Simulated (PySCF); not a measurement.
The vertical singlet excitations below were computed for one of the candidates. Computed with PySCF 2.14.0, density-fitted response routines, TDDFT B3LYP/def2-SVPD, vertical, gas phase, core orbitals frozen in the response. Geometries: GFN2-xTB, one conformer each.

| state | E (eV) | λ (nm) | f |
| --- | --- | --- | --- |
| S1 | 6.57 | 188.6 | 0.011 |
| S2 | 7.02 | 176.5 | 0.0055 |
| S3 | 7.11 | 174.3 | 0.0057 |
| S4 | 7.50 | 165.4 | 0.0046 |
| S5 | 7.92 | 156.6 | 0.018 |
| S6 | 8.06 | 153.7 | 0.0063 |
| S7 | 8.16 | 152.0 | 0.0075 |
| S8 | 8.27 | 149.9 | 0.0028 |

Orbital energies (eV): HOMO-3 -9.18, HOMO-2 -8.98, HOMO-1 -8.43, HOMO -6.98, LUMO 0.47, LUMO+1 0.87, LUMO+2 1.04.

Question: Which candidate is it?
A. `COC1CCCC1`
B. `C=COCOC(C)=O`
C. `C[C@H](O)/C=C/OC=O`
D. `C=COCCCC`

Answer: A. Its S1, at 6.57 eV, is the highest among the candidates; the nearest of the others has S1 at 6.21 eV. S1 is HOMO→LUMO (93%). Löwdin shares by element: HOMO oxygen 56%, carbon 26% or more (atoms not listed hold the other 18%); LUMO carbon 28% or more, hydrogen 9% or more (atoms not listed hold the other 64%). At the same level the other candidates give, for their lowest levels:
- `C=COCOC(C)=O`: 5.65 eV (f 0.002); 6.03 eV (f 0.002); 6.45 eV (f 0.021); 6.80 eV (f 0.065); 7.11 eV (f 0.060); T1 4.54 eV; HOMO -6.91, LUMO -0.34 eV
- `C[C@H](O)/C=C/OC=O`: 5.66 eV (f 0.011); 5.80 eV (f 0.323); 6.28 eV (f 0.060); 6.71 eV (f 0.036); 7.13 eV (f 0.132); T1 4.18 eV; HOMO -7.38, LUMO -1.14 eV
- `C=COCCCC`: 6.21 eV (f 0.034); 6.55 eV (f 0.006); 6.68 eV (f 0.008); 7.09 eV (f 0.323); 7.25 eV (f 0.001); T1 4.56 eV; HOMO -6.52, LUMO 0.45 eV
Triplets come from the Tamm–Dancoff approximation.

Time and hardware: 4 timed runs behind this (TDDFT B3LYP/def2-SVPD; inputs of 16 to 19 atoms) needed 46 to 81 s of wall time each, on one thread (processor not recorded).
